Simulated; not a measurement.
Problem. All-electron atom: the astatine ion At2+ in [Xe] 4f14 5d9 6s2 6p3 7s1 (not the ground configuration). Method: Dirac Kohn-Sham, PBEsol, spin-unpolarised, spherical densities, finite nucleus; open shells fill j = l - 1/2 first; Fermi nuclear charge, rms radius 5.5391 fm; computed with a radial shooting solver on a logarithmic mesh with Libxc functionals. Some entries of the table are withheld. Estimate them.

orbital  occ.  eigenvalue (hartree)  <r^2> (bohr^2)
1s1/2       2             -3515.773       0.0003256
2s1/2       2             -637.7437        0.004858
2p1/2       2             -613.7286        0.003396
2p3/2       4             -518.2428        0.004572
3s1/2       2             -156.3980         0.03144
3p1/2       2             -145.4353         0.02845
3p3/2       4             -123.9117         0.03471
3d3/2       4             -105.9212             (1)
3d5/2       6             -101.3928             (2)
4s1/2       2             -37.64263          0.1491
4p1/2       2             -32.81869          0.1503
4p3/2       4             -27.43899          0.1804
4d3/2       4             -19.58404          0.1847
4d5/2       6             -18.58039          0.1948
4f5/2       6              -8.33978          0.2041
4f7/2       8              -8.10081          0.2098
5s1/2       2              -7.88069          0.6935
5p1/2       2              -6.14659          0.7768
5p3/2       4              -5.03484          0.9411
5d3/2       4              -2.54374           1.335
5d5/2       5              -2.39306           1.419
6s1/2       2                   (3)           3.719
6p1/2       2              -1.11523           4.846
6p3/2       1              -0.95349           5.956
7s1/2       1              -0.47900           19.00

Solution. 
(1) 3d3/2 <r^2> (bohr^2): 0.02633
(2) 3d5/2 <r^2> (bohr^2): 0.02802
(3) 6s1/2 eigenvalue (hartree): -1.55905

The run behind this took 0.21 s of wall time on one thread of Intel Xeon Platinum 8488C. The host was shared, so the time is rough.
